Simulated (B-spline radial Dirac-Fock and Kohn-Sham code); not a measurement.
## Binding energies of Pa⁸³⁺

System: Pa⁸³⁺, configuration [He] 2s2 2p4; nuclear rms radius 5.6995 fm (A = 231).

These are calculated numbers from a radial finite-basis atomic code; the model is ΔSCF Dirac-Fock with Breit, self-energy and vacuum polarisation, finite nucleus, configuration average. Correlation and solid-state effects are left out. Energies are counted from the vacuum level.

All terms are in eV, carry their sign (relaxation lowers the binding energy) and add up to the binding energy; ⟨r⟩ is the mean radius of the orbital in the initial state.

```
 subshell  −ε (Koopmans)  relaxation    Gaunt  retardation  self-energy  vacuum polarisation  binding energy  ⟨r⟩ (bohr)
   K (1s)       123070.1      -20.90  -439.88        29.20      -329.43                80.88        122390.0       0.014
  L1 (2s)        29946.1       -2.24   -52.65         3.64       -56.50                13.26         29851.6       0.056
L2,3 (2p)        26868.7       -2.64   -64.91        12.73        -6.27                 0.43         26808.0       0.055
```

For the deepest level, K (1s), the Breit terms make up -0.336 % of the binding energy, QED -0.203 % and orbital relaxation -0.017 %.

Going to the tabulated ground configuration of the next ion removes an electron from L2,3 (2p), computed at 26808.0 eV. NIST lists 25540 ± 190 eV as the ionisation energy of this species (theoretical), -1267.98 eV from the computed value. Where a p, d or f shell is open in either ion the computed value averages over both j values and all terms, while the table refers to the lowest levels; that difference holds spin-orbit splitting (largest in heavy or highly charged ions), term energies where several electrons share open shells, and correlation, and it can reach 10 % or more.
